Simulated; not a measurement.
All-electron calculation, scalar-relativistic Kohn-Sham, LDA (Slater exchange, Perdew-Wang correlation), spin-polarised, spherical densities, finite nucleus; open shells are filled with parallel spins first (spin-orbit coupling, left out, can overturn this in heavy ions); Fermi nuclear charge, rms radius of each element as measured or else 0.836 A^(1/3) + 0.57 fm. Program: a radial shooting solver on a logarithmic mesh with Libxc functionals. Each species is in its NIST ground configuration. Rank Hs, Rf, Bh, Db, Sg by radius at which the density is 0.001 e/bohr^3 (bohr), largest first.

Answer. Rf 4.96, Db 4.88, Sg 4.79, Bh 4.69, Hs 4.61.

Timing: 10 timed runs behind this needed 0.45 to 0.48 s of wall time each (median 0.46 s), on one thread (processor not recorded).
